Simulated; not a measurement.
Geometry optimisation, DFT PBE, scalar-relativistic, plane waves, PAW.

input.yaml

```yaml
crystal:
  lattice:
    - [5.048742, 0.0, 0.0]
    - [0.0, 10.097485, 0.0]
    - [0.0, 0.0, 17.800934]
  atoms:
    - { symbol: H, position: [0.4277868, 0.0, 0.0561768] }
    - { symbol: H, position: [0.0722132, 0.0, 0.0561768] }
    - { symbol: H, position: [0.9277868, 0.0, 0.0561768] }
    - { symbol: H, position: [0.5722132, 0.0, 0.0561768] }
    - { symbol: H, position: [0.4277868, 0.25, 0.0561768] }
    - { symbol: H, position: [0.0722132, 0.25, 0.0561768] }
    - { symbol: H, position: [0.9277868, 0.25, 0.0561768] }
    - { symbol: H, position: [0.5722132, 0.25, 0.0561768] }
    - { symbol: H, position: [0.4277868, 0.5, 0.0561768] }
    - { symbol: H, position: [0.0722132, 0.5, 0.0561768] }
    - { symbol: H, position: [0.9277868, 0.5, 0.0561768] }
    - { symbol: H, position: [0.5722132, 0.5, 0.0561768] }
    - { symbol: H, position: [0.4277868, 0.75, 0.0561768] }
    - { symbol: H, position: [0.0722132, 0.75, 0.0561768] }
    - { symbol: H, position: [0.9277868, 0.75, 0.0561768] }
    - { symbol: H, position: [0.5722132, 0.75, 0.0561768] }
    - { symbol: C, position: [0.25, 0.0, 0.0918323] }
    - { symbol: C, position: [0.75, 0.0, 0.0918323] }
    - { symbol: C, position: [0.25, 0.25, 0.0918323] }
    - { symbol: C, position: [0.75, 0.25, 0.0918323] }
    - { symbol: C, position: [0.25, 0.5, 0.0918323] }
    - { symbol: C, position: [0.75, 0.5, 0.0918323] }
    - { symbol: C, position: [0.25, 0.75, 0.0918323] }
    - { symbol: C, position: [0.75, 0.75, 0.0918323] }
    - { symbol: C, position: [0.25, 0.125, 0.1419701] }
    - { symbol: C, position: [0.75, 0.125, 0.1419701] }
    - { symbol: C, position: [0.25, 0.375, 0.1419701] }
    - { symbol: C, position: [0.75, 0.375, 0.1419701] }
    - { symbol: C, position: [0.25, 0.625, 0.1419701] }
    - { symbol: C, position: [0.75, 0.625, 0.1419701] }
    - { symbol: C, position: [0.25, 0.875, 0.1419701] }
    - { symbol: C, position: [0.75, 0.875, 0.1419701] }
    - { symbol: C, position: [0.0, 0.125, 0.1921079] }
    - { symbol: C, position: [0.5, 0.125, 0.1921079] }
    - { symbol: C, position: [0.0, 0.375, 0.1921079] }
    - { symbol: C, position: [0.5, 0.375, 0.1921079] }
    - { symbol: C, position: [0.0, 0.625, 0.1921079] }
    - { symbol: C, position: [0.5, 0.625, 0.1921079] }
    - { symbol: C, position: [0.0, 0.875, 0.1921079] }
    - { symbol: C, position: [0.5, 0.875, 0.1921079] }
    - { symbol: C, position: [0.0, 0.0, 0.2422457] }
    - { symbol: C, position: [0.5, 0.0, 0.2422457] }
    - { symbol: C, position: [0.0, 0.25, 0.2422457] }
    - { symbol: C, position: [0.5, 0.25, 0.2422457] }
    - { symbol: C, position: [0.0, 0.5, 0.2422457] }
    - { symbol: C, position: [0.5, 0.5, 0.2422457] }
    - { symbol: C, position: [0.0, 0.75, 0.2422457] }
    - { symbol: C, position: [0.5, 0.75, 0.2422457] }
    - { symbol: C, position: [0.25, 0.0484534, 0.2867658] }
    - { symbol: C, position: [0.75, 0.0484534, 0.2867658] }
    - { symbol: C, position: [0.25, 0.2015466, 0.2867658] }
    - { symbol: C, position: [0.75, 0.2015466, 0.2867658] }
    - { symbol: C, position: [0.25, 0.5484534, 0.2867658] }
    - { symbol: C, position: [0.75, 0.5484534, 0.2867658] }
    - { symbol: C, position: [0.25, 0.7015466, 0.2867658] }
    - { symbol: C, position: [0.75, 0.7015466, 0.2867658] }
    - { symbol: Cl, position: [0.75, -0.0140945, 0.3820549] }
    - { symbol: Cl, position: [0.25, 0.2640945, 0.3820549] }
    - { symbol: Cl, position: [0.75, 0.2640945, 0.3820549] }
    - { symbol: Cl, position: [0.25, 0.4859055, 0.3820549] }
    - { symbol: Cl, position: [0.75, 0.4859055, 0.3820549] }
    - { symbol: Cl, position: [0.25, 0.7640945, 0.3820549] }
    - { symbol: Cl, position: [0.75, 0.7640945, 0.3820549] }
    - { symbol: C, position: [0.0777603, 0.4221161, 0.4640731] }
    - { symbol: F, position: [-0.069302, 0.5313967, 0.4752804] }
    - { symbol: F, position: [-0.0379827, 0.3037978, 0.4752804] }
    - { symbol: F, position: [0.3405656, 0.4311537, 0.4752804] }
basis:
  ecutwfc: 420.0
kpoints:
  mp_grid: { grid: [3, 2, 1] }
hamiltonian:
  xc: pbe
  pseudopotentials: { kind: paw, paw: { folder: soft_1 } }
scf:
  occupations: { method: gaussian, width: 0.05 }
  lower_state_search: "off"
relax:
  f_tol: 0.03
  max_steps: 60
  adjacent_minimum: "off"
  constraints:
    - { sites: [0, 1, 2, 3, 4, 5, 6, 7, 8, 9, 10, 11, 12, 13, 14, 15, 16, 17, 18, 19, 20, 21, 22, 23, 24, 25, 26, 27, 28, 29, 30, 31] }
output:
  write_density: true
  write_potential: true
  elf: true
  volumetric_format: npy
```

Command:

```bash
$ dft run input.yaml --threads 4 --pin off --max-ram 10240MiB --backend cpu --events-out ev --progress --plain --runs-dir out
```

Where does it end, and by what steps?

The run was cut off at its time limit. Limits of this set-up: coarse k mesh, thin slab, slab without dipole correction, a typed lattice constant that wasn't relaxed here. After 38 steps the energy has fallen by 19.108 eV; F65 moved furthest, 3.98 Å. The start is strongly strained (largest force component 11 eV/Å), so its close contacts needn't be bonds. Parted: C53–Cl60 (1.81 → 4.66 Å), Cl58–Cl60 (2.24 → 4.26 Å), Cl60–F67 (1.81 → 2.57 Å).

| step | energy less start (eV) | largest force component (eV/Å) | accepted |
| --- | --- | --- | --- |
| 0 | 0.0000 | 10.888 | yes |
| 2 | -12.5876 | 2.611 | yes |
| 4 | -14.9934 | 1.297 | yes |
| 6 | -16.0421 | 0.597 | yes |
| 8 | -16.4895 | 0.473 | yes |
| 10 | -16.8037 | 1.449 | yes |
| 12 | -17.6879 | 2.059 | yes |
| 14 | -18.2760 | 1.157 | yes |
| 16 | -18.7146 | 0.282 | yes |
| 18 | -18.9494 | 0.308 | yes |
| 20 | -19.0457 | 0.117 | yes |
| 22 | -19.0864 | 0.089 | yes |
| 24 | -19.0959 | 0.063 | yes |
| 26 | -19.0996 | 0.072 | yes |
| 28 | -19.1013 | 0.066 | yes |
| 30 | -19.1027 | 0.088 | yes |
| 32 | -19.1058 | 0.068 | yes |
| 34 | -19.1071 | 0.080 | yes |
| 36 | -19.1082 | 0.066 | yes |
| 38 | -19.1083 | 0.033 | yes |

```xyz
67
Lattice="5.0487 0.0000 0.0000 0.0000 10.0975 0.0000 0.0000 0.0000 17.8009" Properties=species:S:1:pos:R:3
H 2.160 0.000 1.000
H 0.365 0.000 1.000
H 4.684 0.000 1.000
H 2.889 0.000 1.000
H 2.160 2.524 1.000
H 0.365 2.524 1.000
H 4.684 2.524 1.000
H 2.889 2.524 1.000
H 2.160 5.049 1.000
H 0.365 5.049 1.000
H 4.684 5.049 1.000
H 2.889 5.049 1.000
H 2.160 7.573 1.000
H 0.365 7.573 1.000
H 4.684 7.573 1.000
H 2.889 7.573 1.000
C 1.262 0.000 1.635
C 3.787 0.000 1.635
C 1.262 2.524 1.635
C 3.787 2.524 1.635
C 1.262 5.049 1.635
C 3.787 5.049 1.635
C 1.262 7.573 1.635
C 3.787 7.573 1.635
C 1.262 1.262 2.527
C 3.787 1.262 2.527
C 1.262 3.787 2.527
C 3.787 3.787 2.527
C 1.262 6.311 2.527
C 3.787 6.311 2.527
C 1.262 8.835 2.527
C 3.787 8.835 2.527
C -0.008 1.263 3.357
C 2.532 1.263 3.357
C 0.001 3.784 3.493
C 2.523 3.784 3.493
C -0.008 6.311 3.357
C 2.532 6.311 3.357
C 0.001 8.832 3.492
C 2.523 8.832 3.492
C 0.017 0.069 4.318
C 2.508 0.069 4.318
C -0.007 2.438 4.349
C 2.531 2.438 4.349
C 0.017 5.118 4.319
C 2.508 5.118 4.319
C -0.007 7.487 4.349
C 2.531 7.487 4.349
C 1.262 0.481 5.080
C 3.787 0.390 5.098
C 1.262 2.068 5.124
C 3.786 2.010 5.196
C 1.262 5.530 5.082
C 3.787 5.439 5.098
C 1.262 7.116 5.122
C 3.787 7.058 5.195
Cl 3.787 -0.352 6.662
Cl 1.262 3.067 6.627
Cl 3.786 2.149 7.006
Cl 1.238 6.000 9.722
Cl 3.786 4.696 6.662
Cl 1.262 8.118 6.628
Cl 3.787 7.198 7.007
C 1.255 5.415 11.379
F 0.638 6.289 12.202
F 0.625 4.232 11.480
F 2.518 5.256 11.818
```

The run took 18 min on 4 threads of Arm Neoverse V2, with other jobs on the host, peak memory 2.7 GiB.
